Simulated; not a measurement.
Molecular dynamics of H4O3Si

Input:

```yaml
crystal:
  periodic: [false, false, false]
  atoms:
    - { symbol: Si, position_ang: [-0.356056, -0.078041, 0.536323] }
    - { symbol: H, position_ang: [0.962448, 0.235993, 1.439866] }
    - { symbol: O, position_ang: [1.549899, 0.072243, 0.260211] }
    - { symbol: H, position_ang: [1.908531, -0.84536, 0.261533] }
    - { symbol: O, position_ang: [-1.068872, 0.752578, -0.746265] }
    - { symbol: H, position_ang: [-1.156776, 1.711593, -0.602644] }
    - { symbol: O, position_ang: [-0.610025, -1.692791, 0.139842] }
    - { symbol: H, position_ang: [-0.999451, -1.804715, -0.749567] }
basis:
  gaussian: { orbitals: def2-SVP }
hamiltonian:
  xc: pbe
  dispersion: d4
md:
  timestep: 0.5
  n_steps: 200
  ensemble: nve
  temperature: 100.0
  initial_velocities: maxwell_boltzmann
  seed: 10458
```

Run as:

```bash
$ dft run input.yaml --threads 1 --pin off --max-ram 2048MiB --backend cpu --events-out ev --progress --plain --runs-dir out
```

It starts at the highest image of a converged band. Of that band: The profile has 5 maxima (images 1, 3, 5, 7, 9) with wells between them (images 2, 4, 6, 8): this band takes more than one step, which may be the mechanism or a detour left from its start path. Neighbouring images differ by up to 2.8 eV, so the band resolves the path poorly. A vibrational analysis at the climbing image gives one clearly imaginary mode, 1260i cm⁻¹: a first-order saddle point.

Output, in part (step lines, the closing report, with atoms numbered from 0):

```
md step     0: t =     0.00 fs  T =   100.0 K  F+E_penalty+E_count = -14066.69963219 eV  E_kin = 0.077556 eV  conserved = -14066.62207619 eV  (27 SCF iters)
md step     1: t =     0.50 fs  T =    94.6 K  F+E_penalty+E_count = -14066.69536628 eV  E_kin = 0.073387 eV  conserved = -14066.62197934 eV  (30 SCF iters)
md step     2: t =     1.00 fs  T =    80.7 K  F+E_penalty+E_count = -14066.68428173 eV  E_kin = 0.062614 eV  conserved = -14066.62166753 eV  (30 SCF iters)
md step     3: t =     1.50 fs  T =    64.5 K  F+E_penalty+E_count = -14066.67130384 eV  E_kin = 0.050024 eV  conserved = -14066.62128025 eV  (30 SCF iters)
md step     4: t =     2.00 fs  T =    53.4 K  F+E_penalty+E_count = -14066.66244936 eV  E_kin = 0.041429 eV  conserved = -14066.62101987 eV  (31 SCF iters)
md step     5: t =     2.50 fs  T =    52.5 K  F+E_penalty+E_count = -14066.66173390 eV  E_kin = 0.040702 eV  conserved = -14066.62103194 eV  (31 SCF iters)
md step     6: t =     3.00 fs  T =    61.5 K  F+E_penalty+E_count = -14066.66898084 eV  E_kin = 0.047678 eV  conserved = -14066.62130334 eV  (31 SCF iters)
md step     7: t =     3.50 fs  T =    75.2 K  F+E_penalty+E_count = -14066.68000958 eV  E_kin = 0.058334 eV  conserved = -14066.62167563 eV  (31 SCF iters)
[... lines left out ...]
Total energy: -14067.32648987 eV, -516.9647133263 hartree
Atom 0 at    -1.186856    -0.144191     0.655108 Å, force    -0.540402     0.580001     0.893841 eV/Å
Atom 1 at     1.868934     0.027687    -0.648609 Å, force    -0.302271     0.162792    -0.334313 eV/Å
Atom 2 at     2.490311    -0.140523     0.071005 Å, force    -0.377501    -0.539389     1.041894 eV/Å
Atom 3 at     1.904955    -0.620886     0.722184 Å, force     0.571793     0.392743    -0.736870 eV/Å
Atom 4 at    -1.022503     0.786876    -0.725665 Å, force    -0.039860     0.783259    -0.496302 eV/Å
Atom 5 at    -1.400471     1.689644    -0.635770 Å, force     0.061597    -0.319527    -0.135898 eV/Å
Atom 6 at    -0.244934    -1.416306     0.203157 Å, force     0.498375    -1.108842    -0.109515 eV/Å
Atom 7 at     0.032220    -1.511580    -0.727050 Å, force     0.128269     0.048964    -0.122838 eV/Å
Dipole moment:    -0.513140     0.176093    -0.287807 e Å
```

The steps, from the saved trajectory:

```csv
time (fs),T (K),potential energy less start (eV),conserved less start (meV/atom)
0,100,0.000,0.00
3,61,0.031,0.10
6,54,0.036,0.10
9,103,-0.002,0.02
12,174,-0.056,0.15
15,435,-0.260,-0.01
18,653,-0.428,0.03
21,766,-0.516,0.08
24,929,-0.643,-0.04
27,965,-0.670,0.18
30,954,-0.662,0.05
33,953,-0.662,-0.01
36,926,-0.640,0.16
39,930,-0.643,0.07
42,964,-0.670,-0.01
45,966,-0.670,0.12
48,970,-0.674,0.09
51,973,-0.678,-0.02
54,903,-0.622,0.09
57,809,-0.549,0.14
60,800,-0.543,-0.02
63,762,-0.513,0.05
66,693,-0.458,0.17
69,730,-0.489,-0.03
72,715,-0.477,0.04
75,645,-0.421,0.22
78,728,-0.487,-0.05
81,737,-0.493,0.05
84,704,-0.467,0.24
87,851,-0.584,-0.12
90,816,-0.555,0.11
93,823,-0.559,0.18
96,928,-0.643,-0.19
99,806,-0.547,0.11
```

All steps were run. The conserved energy stayed within 0.29 meV per atom of its start (net change -0.21 meV per atom), so the integration is sound. The kinetic energy rose, since the run started high on the potential surface and went downhill. It ends in pieces (H2O + H2O2Si), so much of that is their flight and rotation, not heat. A run of 0.1 ps of so small a system gives no equilibrium averages. The orbitals stay closed-shell, which can raise the energy where a bond breaks towards radicals; this wasn't checked here.

Between its relaxed ends the band would form H2–O3 and break Si1–H2, Si1–O3. These pairs go: H2–O3 1.33 → 0.97 Å, Si1–H2 1.63 → 3.33 Å, Si1–O3 1.93 → 3.72 Å. In the last frame they stand as after the step (other bonds may differ from the relaxed reactants and products). It ends as H2O + H2O2Si. Pairs count as bonded within 1.25 times the sum of covalent radii (0.12 Å more for H–H).

Last frame:

```xyz
8
Properties=species:S:1:pos:R:3
Si -1.187 -0.144 0.655
H 1.869 0.028 -0.649
O 2.490 -0.141 0.071
H 1.905 -0.621 0.722
O -1.022 0.787 -0.726
H -1.401 1.690 -0.636
O -0.245 -1.416 0.203
H 0.032 -1.512 -0.727
```

Run time: 5.5 min on 1 thread of Arm Neoverse V2 (shared host), peak memory 0.14 GiB.
